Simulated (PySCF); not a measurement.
## Excitation energy of Md²⁺ by level of theory

Md²⁺ [Rn] 5f13 (2F) → Md²⁺ [Rn] 5f12 7s1 (high-spin determinant), as a difference of total energies. Computed with PySCF 2.14 in cc-pVDZ-X2C, with scalar relativity by spin-free X2C-1e. Correlated levels: valence: [Xe] 4f14 5d10 frozen; valence and next inner shell: [Kr] 4d10 4f14 frozen. The calculations carry no spin-orbit coupling.

| method | excitation energy (eV) |
| --- | --- |
| UHF | 3.148 |
| LDA | 5.804 |
| PBE | 5.579 |
| PBE0 | 5.245 |
| r2SCAN | 5.204 |
| MP2 (valence) | 5.661 |
| SCS-MP2 (valence) | 5.440 |
| MP2 (valence and next inner shell) | 5.567 |
| SCS-MP2 (valence and next inner shell) | 5.285 |

Problem. How much does correlation contribute at MP2 (valence and next inner shell)?

Solution. 5.567 − (3.148) = 2.419 eV, measured against UHF.

A first-order spin-orbit estimate (lowest level to lowest level, LS coupling) adds -0.718 eV.

The basis was made for the ground configuration and has no added diffuse functions, so the excitation energy can come out too high.

One determinant can mix LS terms or lose the atom's symmetry, so its energy needn't be that of a pure term.
